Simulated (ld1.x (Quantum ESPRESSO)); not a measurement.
# Transferability test, TM semilocal potential for calcium

* Element: Ca
* Generator: ld1.x (Quantum ESPRESSO) 7.5
* Type: norm-conserving Troullier–Martins (semilocal form)
* Functional: PBE
* Relativity: scalar-relativistic
* Frozen core: [Ne]
* Valence charge: 10
* Reference configuration: 3s2 3p6 3d0 4s2 4p0
* Partial waves: 3s (bound): rc 1.05 bohr; 3d (bound, empty): rc 2.15 bohr; 3p (bound): rc 1.85 bohr
* Local potential: the p channel
* Core correction: none

Occupied shells without a wave of their own: 4s. They enter only through the test configuration that unscreens the potential.

Energies are relative to the spin-unpolarised reference configuration 3s2 3p6 3d0 4s2 4p0; without spin polarisation the order of configurations can differ from experiment.

```tsv
valence configuration	charge	ΔE all-electron (eV)	error AE − PS (meV)
3s2 3p6 3d0 4s1 4p0	+1	6.309	-29
3s2 3p6 3d0 4s0 4p0	+2	18.130	-81
3s2 3p6 3d0 4s1.5 4p0	+0.5	2.504	-12
3s2 3p6 3d0 4s0 4p2	0	4.951	-22
3s2 3p6 3d0.5 4s1.5 4p0	0	1.053	-5.7
3s2 3p6 3d0 4s1 4p1	0	2.422	-11
3s2 3p6 3d1 4s0 4p0	+1	7.688	-29
```

Levels in the configuration 3s2 3p6 3d0 4s1 4p1:

```
level  all-electron (eV)  pseudo (eV)
   3s            -48.454      -48.455
   3p            -29.352      -29.352
   4s             -4.419       -4.441
   4p             -1.941       -1.952
```

Timing: the calculation behind this needed 1 s of wall time on one thread (processor not recorded).
